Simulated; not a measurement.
Species: the protactinium ion Pa53+. Configuration: [Kr] 4d2 (the NIST ground configuration).

Method: scalar-relativistic Kohn-Sham, PBEsol, spin-polarised, spherical densities, finite nucleus; open shells are filled with parallel spins first (spin-orbit coupling, left out, can overturn this in heavy ions); Fermi nuclear charge, rms radius 5.6995 fm; computed with a radial shooting solver on a logarithmic mesh with Libxc functionals.

Energy parts (eV):
total: -682381.13
kinetic: 807234.55
electron-nucleus: -1610048.30
Hartree: 129700.11
exchange-correlation: -9267.50

Orbitals (lengths in bohr, moments of r in powers of bohr; r(max) is where P^2 peaks; r(90%) holds 90 % of the orbital's charge):
orbital  occ.  eigenvalue (eV)    r(max)  r(90%)
1s up       1        -115692.7  0.008293  0.0257
1s down     1        -115692.6  0.008293  0.0257
2s up       1        -23850.56   0.04913  0.0909
2s down     1        -23847.46   0.04913  0.0909
2p up       3        -20375.74   0.04183  0.0884
2p down     3        -20373.06   0.04183  0.0884
3s up       1        -8018.958    0.1382   0.218
3s down     1        -8017.154    0.1382   0.218
3p up       3        -7043.523    0.1403   0.227
3p down     3        -7041.522    0.1403   0.226
3d up       5        -6207.689    0.1142   0.212
3d down     5        -6204.922    0.1143   0.212
4s up       1        -3748.252    0.2939   0.422
4s down     1        -3740.095    0.2939   0.422
4p up       3        -3389.131    0.3079   0.445
4p down     3        -3381.106    0.3079   0.445
4d up       2        -3057.175    0.3019   0.449
4d down     0        -3049.126    0.3018   0.449

The highest occupied level is 4d up at -3057.2 eV. The spin density at the nucleus is -73.15 e/bohr^3 (1s -8.16, 2s -58.08, 3s -12.23, 4s 5.31).

Timing: the calculation behind this took 0.17 s of wall time on one thread (processor not recorded).
